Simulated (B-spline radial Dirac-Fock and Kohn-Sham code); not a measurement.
## Diagram lines of Lr⁶³⁺

System: Lr⁶³⁺ in the configuration 1s2 2s2 2p6 3s2 3p6 3d10 4s2 4p6 4d4.

The computed values come from an atomic code on a B-spline grid: Dirac-Fock ΔSCF + Breit + QED. A line energy is the difference of two single-hole energies; the list is a selection of electric-dipole transitions between resolved j subshells. Correlation and solid-state effects are left out.

```csv
line,energy (keV),wavelength (Å)
Kβ2' (K-N3),152.121,0.081504
Kβ2'' (K-N2),151.566,0.081802
Kβ1 (K-M3),147.273,0.084187
Kβ3 (K-M2),145.611,0.085148
Kα1 (K-L3),130.619,0.094921
Kα2 (K-L2),123.865,0.10010
Lγ3 (L1-N3),29.239,0.42404
Lγ2 (L1-N2),28.684,0.43224
Lγ5 (L2-N1),27.492,0.45098
Lβ3 (L1-M3),24.391,0.50832
Lβ1 (L2-M4),24.060,0.51532
Lβ4 (L1-M2),22.729,0.54550
```
